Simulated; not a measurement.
Results of a calculation; reference values are marked as such.
Coulomb parameter of the 5f shell of the californium ion Cf2+ in the model configuration [Rn] 5f9 7s1, as a second difference U = [E(n + 0.25) + E(n - 0.25) - 2 E(n)] / (0.25)^2 with all orbitals relaxed. "Bare": the charge of the atom changes with n. "Screened": the 7s shell takes up the change at fixed total charge, which measures U(5f,5f) + U(7s,7s) - 2 U(5f,7s). Code: a radial shooting solver on a logarithmic mesh with Libxc functionals. Model: scalar-relativistic Kohn-Sham, r2SCAN, spin-unpolarised, spherical densities, finite nucleus; meta-GGA in the generalised Kohn-Sham scheme; Fermi nuclear charge, rms radius 5.84 fm (estimated from 0.836 A^(1/3) + 0.57 fm).

case                 configuration  E - E(n) (eV)
start                 [Rn] 5f9 7s1          0.000
bare +0.25         [Rn] 5f9.25 7s1         -5.620
bare -0.25         [Rn] 5f8.75 7s1          6.526
screened +0.25  [Rn] 5f9.25 7s0.75         -1.741
screened -0.25  [Rn] 5f8.75 7s1.25          1.994

U(bare) = 14.485 eV, U(screened by 7s) = 4.045 eV, against the Slater integral F0(5f,5f) = 21.997 eV with frozen orbitals.

Time and hardware: 5 timed runs behind this took 0.15 to 0.17 s of wall time each (median 0.15 s), on one thread (processor not recorded).
